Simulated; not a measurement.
Ra, 88 electrons, occupied as [Rn] 6d2 (not the ground configuration). Method: Dirac Kohn-Sham, PBE, spin-unpolarised, spherical densities, point nucleus; open shells fill j = l - 1/2 first; computed with a radial shooting solver on a logarithmic mesh with Libxc functionals.

Normalised radial functions P(r) = r R(r) (large component), r in bohr:

```
   r/bohr * 5p3/2, o 5d5/2, + 6p1/2 (the largest magnitude, 1.3, reaches the edge; | marks zero, & curves that meet)
 0.001105                             &
 0.001533                             &
 0.002129                             &
 0.002979                             &
 0.004135                             o&
  0.00574                             o&
 0.007969                             o+*
  0.01115                             o +*
  0.01548                             o +  *
  0.02149                             |o +  *
  0.03007                             | o+    *
  0.04174                             | + o  *
  0.05795                             +  *  o
  0.08109                        * +  |        o
   0.1126                   *     +   |       o
   0.1563                      *     +| o
   0.2169                     o       |    + *
   0.3035                o            |    +         *
   0.4214                        o  + |   *
    0.585           *        +        |           o
   0.8186  *                      +   |                      o
    1.136            *                |        +           o
    1.577                       *     |          o     +
    2.207                            *|  o           +
    3.064                             *o     +
    4.254                             & +
    5.905                             &
    8.263                             &
    11.47                             &
    15.92                             &
```

5p3/2: eigenvalue -148.09 eV, 3 radial nodes at r = 0.0660, 0.187, 0.446 bohr, <r> = 0.849 bohr, 90 % of the charge inside 1.21 bohr. 5d5/2: eigenvalue -65.569 eV, 2 radial nodes at r = 0.168, 0.467 bohr, <r> = 1.01 bohr, 90 % of the charge inside 1.48 bohr. 6p1/2: eigenvalue -19.803 eV, 4 radial nodes at r = 0.0564, 0.166, 0.391, 0.909 bohr, <r> = 1.93 bohr, 90 % of the charge inside 2.80 bohr.

The run behind this needed 0.23 s of wall time on one thread (processor not recorded).
